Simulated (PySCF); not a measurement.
Species: C₆H₇ClNO (doublet state).
Numbering: `[CH2:1]=[C:2]([CH:3]/[CH:4]=[CH:5]\[Cl:6])[C:7]([NH2:8])=[O:9]` (hydrogens: H10, H11 on C1; H12 on C3; H13 on C4; H14 on C5; H15, H16 on N8)

Geometry (GFN2-xTB, Å), atoms numbered from 1 in this order:
```xyz
16
C6H7ClNO angstrom
C      0.325   -2.002   -0.294
C      0.565   -0.675   -0.152
C     -0.410    0.353   -0.145
C     -1.789    0.164   -0.236
C     -2.719    1.157   -0.240
Cl    -2.324    2.816   -0.137
C      2.010   -0.277   -0.019
N      2.242    0.747    0.838
O      2.904   -0.830   -0.620
H     -0.664   -2.410   -0.398
H      1.150   -2.691   -0.317
H     -0.059    1.374   -0.106
H     -2.176   -0.843   -0.299
H     -3.777    0.965   -0.307
H      3.196    1.026    1.000
H      1.520    1.135    1.419
```

The hyperfine couplings belong to this conformer and change with its torsions.

Theory: UKS B3LYP, pcH-1 on C Cl H N O, non-relativistic, mean-field spin-orbit, GIAO (PySCF 2.14.0). Isolated species at its GFN2-xTB geometry (one conformer only). A GFN2-xTB geometry isn't a minimum of the functional, and hyperfine couplings can be far from their values at a DFT geometry. The frame is twisted about the C2–C7 bond at this geometry (dihedral C1–C2–C7–O9 = 36°); couplings at other torsion angles weren't computed. The SCF solution wasn't tested for stability. ⟨S²⟩ is 0.794 where a pure state has 0.75.

Q: Give the principal g shifts and their parts.

A: 
| Δg (ppm) | 1 | 2 | 3 |
| --- | --- | --- | --- |
| relativistic mass correction | -150 | -150 | -150 |
| gauge correction | -3 | 33 | 34 |
| orbital Zeeman/spin–orbit | -224 | 2048 | 3130 |
| total | -378 | 1930 | 3014 |

So g = 2.00194, 2.00425, 2.00533 and g_iso = 2.00384; the tensor is rhombic: the two nearest values differ by 32 % of g3 − g1. Axes: g2 points within 9° of the C3–H12 bond and g3 points within 14° of the C1–H11 bond.

Q: What effective moment and Curie constant follow for a powder?

A: With the mean of g² = 4.0154 and S(S+1) = 0.75: μ_eff = √(⟨g²⟩S(S+1)) = 1.735 μB and χT = 0.12505·⟨g²⟩·S(S+1) = 0.377 cm³ K/mol (cgs; spin-Hamiltonian part alone).

Q: At 9.797 GHz, how far is the centre of the isotropic spectrum from where a free electron (g = 2.002319) resonates?

A: B = hν/(g μB) with μB/h = 13.99624 MHz/mT gives 349.58 mT for the free electron and 349.32 mT at g_iso, 0.27 mT lower.

Q: In a frozen sample, at which fields do the three g values resonate at 9.5, 34, 94 and 263 GHz (hyperfine left aside), and which band first spreads them over more than twice a line width of 0.3 mT?

A: 
```tsv
band	GHz	B(g3) mT	B(g2) mT	B(g1) mT	spread mT
X	9.5	338.47	338.66	339.05	0.57
Q	34.0	1211.38	1212.04	1213.43	2.05
W	94.0	3349.11	3350.92	3354.79	5.67
J	263.0	9370.39	9375.46	9386.27	15.88
```

The spread grows in proportion to the frequency. Q band is the first where it exceeds 0.6 mT.

Largest spin populations (Mulliken): C3 (+0.56), C1 (+0.51), C5 (+0.43) and C2 (-0.23). Three atoms exceed +0.15. The positive populations add up to 1.55 and the negative ones to -0.55, together 2S = 1. The angles at C3 add up to 360.0°, so it is planar.

The HOMO–LUMO gaps are 4.33 eV among the α and 3.95 eV among the β orbitals.

Time and hardware: the PySCF run behind this (16 atoms in its input) took 2 min (wall time) on one thread of Arm Neoverse V2, with a peak memory of 1.1 GiB. The host was shared with other jobs.
